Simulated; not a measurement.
Values are calculated unless marked as measured or tabulated.
The curium ion Cm+, configuration [Rn] 5f7 7s2.

Code: a radial shooting solver on a logarithmic mesh with Libxc functionals. Model: non-relativistic Kohn-Sham, PBE, spin-polarised, spherical densities, point nucleus; open shells are filled with parallel spins first (spin-orbit coupling, left out, can overturn this in heavy ions); relativity is left out, which matters for an element this heavy.

Energy parts (eV):
total: -772720.11
kinetic: 772572.04
electron-nucleus: -1832186.58
Hartree: 299593.29
exchange-correlation: -12698.86

Orbitals (lengths in bohr, moments of r in powers of bohr; r(90%) holds 90 % of the orbital's charge):
orbital,occ.,eigenvalue (eV),r(90%),<r^4>,<1/r>,<r>
1s up,1,-109756.5,0.0280,2.760e-07,95.44,0.01575
1s down,1,-109756.5,0.0280,2.760e-07,95.44,0.01575
2s up,1,-19209.95,0.101,0.00004289,22.67,0.06580
2s down,1,-19209.87,0.101,0.00004289,22.67,0.06580
2p up,3,-18613.45,0.0893,0.00002652,22.72,0.05546
2p down,3,-18613.41,0.0893,0.00002652,22.72,0.05546
3s up,1,-4916.359,0.238,0.001361,8.962,0.1633
3s down,1,-4915.149,0.238,0.001361,8.962,0.1633
3p up,3,-4621.827,0.230,0.001175,8.929,0.1547
3p down,3,-4620.717,0.230,0.001175,8.930,0.1547
3d up,5,-4071.511,0.206,0.0007433,8.885,0.1338
3d down,5,-4070.698,0.206,0.0007431,8.886,0.1338
4s up,1,-1274.746,0.491,0.02551,4.094,0.3458
4s down,1,-1274.304,0.491,0.02548,4.094,0.3457
4p up,3,-1136.727,0.495,0.02600,4.020,0.3444
4p down,3,-1136.253,0.495,0.02596,4.020,0.3444
4d up,5,-878.8599,0.499,0.02641,3.876,0.3390
4d down,5,-878.2811,0.499,0.02635,3.876,0.3389
4f up,7,-520.0141,0.495,0.02534,3.655,0.3225
4f down,7,-519.0834,0.495,0.02524,3.655,0.3224
5s up,1,-288.2917,0.993,0.4309,1.924,0.7059
5s down,1,-284.2295,0.990,0.4266,1.931,0.7039
5p up,3,-233.4245,1.04,0.5144,1.835,0.7331
5p down,3,-229.1793,1.04,0.5094,1.843,0.7309
5d up,5,-136.7089,1.17,0.8087,1.638,0.8060
5d down,5,-132.1320,1.17,0.8058,1.645,0.8039
5f up,7,-24.9437,1.72,4.027,1.187,1.103
5f down,0,-20.5059,1.79,4.873,1.168,1.132
6s up,1,-48.9550,2.21,10.57,0.8268,1.561
6s down,1,-46.0915,2.26,11.48,0.8077,1.591
6p up,3,-33.2794,2.50,17.19,0.7359,1.742
6p down,3,-31.0336,2.57,19.15,0.7141,1.786
7s up,1,-9.2782,5.62,432.3,0.3138,3.944
7s down,1,-8.9954,5.74,471.7,0.3067,4.032

The highest occupied level is 7s down at -8.995 eV. The configuration is held as typed, so some empty levels lie below it. The spin density at the nucleus is 0.613 e/bohr^3 (1s 0.006, 2s -0.468, 3s -1.168, 4s 0.182, 5s -4.864, 6s 6.220, 7s 0.704). The electron density at the nucleus is 6.396e+05 e/bohr^3. Summed over all electrons, <r^2> = 88.69 bohr^2, which gives a Langevin (diamagnetic) susceptibility term of -70.2 x 10^-6 cm^3/mol.

Time and hardware: the calculation behind this took 0.48 s of wall time on one thread (processor not recorded).
